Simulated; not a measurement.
Two structures of C$_{2}$H$_{3}$AlCl$_{2}$, closed shell, reached by relaxing down either side of one saddle point (PBE0-D4/def2-TZVP). Energies are electronic, without zero-point energy. Computed with an electronic-structure code (basis: def2-TZVPP and def2-QZVPP); correlated methods freeze the cores. Extrapolation: Hartree–Fock as exp(−7.88 √X), correlation as X^−2.97. First:

```xyz
8
angstrom
Al -1.0807 -0.0924 -0.2099
H -1.4054 -1.4707 0.4725
Cl -0.9586 0.0088 -2.3148
Cl -1.6950 1.6925 0.7350
C 1.3014 0.4949 0.0439
C 1.2361 -0.5660 0.6081
H 1.3946 1.4379 -0.4493
H 1.2077 -1.5048 1.1146
```

Second:

Al1  (-0.977, 0.650, -0.769)
H2  (0.015, -0.682, 1.707)
Cl3  (-1.252, 1.498, -2.655)
Cl4  (-2.583, 0.690, 0.566)
C5  (0.682, -0.149, -0.234)
C6  (0.824, -0.681, 0.981)
H7  (1.537, -0.185, -0.908)
H8  (1.754, -1.141, 1.312)
(Å)

Problem. Which bonds change from the first to the second?

Solution. AlHCl₂ ([Cl][AlH][Cl]) + C₂H₂ (C#C) → C₂H₃AlCl₂ ([CH2][CH][Al]([Cl])[Cl]); bonds formed: Al1–C5, H2–C6; bonds broken: Al1–H2.

Problem. Give the saddle point's structure and its height above each. (To be estimated.)

Solution. By the calculation: 72.1 kJ/mol above the first and 228.4 kJ/mol above the second (CCSD(T) at an estimated basis limit (MP2 extrapolated from triple and quadruple zeta, plus CCSD(T) − MP2 in triple zeta)).
```
8
angstrom
Al -0.9274 0.1529 -0.3089
H -0.7799 -1.2525 0.5004
Cl -1.2484 -0.0805 -2.3725
Cl -2.0012 1.6290 0.7324
C 1.1102 0.4564 0.0185
C 0.9612 -0.6358 0.5826
H 1.7424 1.2719 -0.2764
H 1.1430 -1.5412 1.1239
```

The T1 diagnostic stays at or below 0.016.

Labels in which every atom is bracketed show which atoms are joined, not bond orders.

For scale, one of the runs: CCSD(T)/def2-TZVPP, 230 basis functions, launched by `dft run in.yaml --threads 4 --pin off --events-out ev --progress --plain --max-ram 9574MiB`. The run took 76 s on 4 CPU threads of an Arm Neoverse V2 (shared host), with 3.6 GiB of host memory at its peak.
